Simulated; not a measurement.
Correlation energies from several functionals, in hartree. Species: Br2+ [Ar] 3d10 4s2 4p3; Am+ [Rn] 5f7 7s1; C4+ [He]; Ca [Ar] 4s2; Cd [Kr] 4d10 5s2. Calculated with a radial shooting solver on a logarithmic mesh with Libxc functionals: non-relativistic Kohn-Sham, PBE, spin-polarised, spherical densities, point nucleus. Every spin shell is full or empty, so the densities are truly spherical. Functionals are evaluated on that one density, not self-consistently.

functional     Br2+      Am+        C4+        Ca       Cd
PW92        -3.0374  -9.9795   -0.17277   -1.5764  -4.5509
VWN5        -3.0520  -10.019   -0.17369   -1.5834  -4.5708
Chachiyo    -2.9919  -9.8689   -0.16975   -1.5489  -4.4898
P86         -1.8308  -6.6712  -0.058157  -0.88923  -2.8749
PW91        -1.7508  -6.3732  -0.056918  -0.84681  -2.7373
AM05        -2.8080  -9.4390   -0.15058   -1.4325  -4.2352
OP (B88)    -1.5432  -5.0441  -0.071567  -0.79641  -2.3502
TPSS        -1.6123  -5.9457  -0.047842  -0.77939  -2.5371
revTPSS     -1.6358  -5.9907  -0.050113  -0.79925  -2.5696
Tao-Mo      -1.5377  -5.8346  -0.032532  -0.71722  -2.4472

Timing: 5 timed runs behind this took 0.06 to 0.34 s of wall time each (median 0.18 s), on one thread (processor not recorded).
